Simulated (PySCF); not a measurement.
Series SiXY, Y = methyl, computed as singlets and as triplets. Isolated molecules, 0 K electronic values unless said otherwise. One relaxed conformer stands for each flexible species; it need not be the lowest. Strings in code marks are SMILES.

The HOMO from two functionals at the same geometries (B3LYP-D3(BJ)/def2-TZVP), both in PySCF: PBE-D3(BJ)/def2-TZVP and B3LYP-D3(BJ)/def2-TZVP. B3LYP has the VWN-RPA correlation part, as in Gaussian. 

```tsv
species	PBE-D3(BJ)/def2-TZVP (eV)	B3LYP-D3(BJ)/def2-TZVP (eV)
X = boryl, multiplicity 1 (`B[Si]C` (singlet; the order of the spin states depends on the level))	-5.02	-5.80
X = mercapto, multiplicity 1 (`C[Si]S` (lower singlet; C–Si–S–H torsion 0°))	-5.55	-6.42
X = vinyl, multiplicity 1 (`C=C[Si]C` (lower singlet; C–C–Si–C torsion 179°))	-4.96	-5.84
X = isocyano, multiplicity 1 (`[C-]#[N+][Si]C` (lower singlet))	-6.06	-6.92
```

Over these rows, drawn at random from the members with no instability flagged (it was tested for open shells, ions and some series alone), PBE minus B3LYP-D3(BJ): mean +0.85 eV, from +0.78 eV to +0.87 eV.
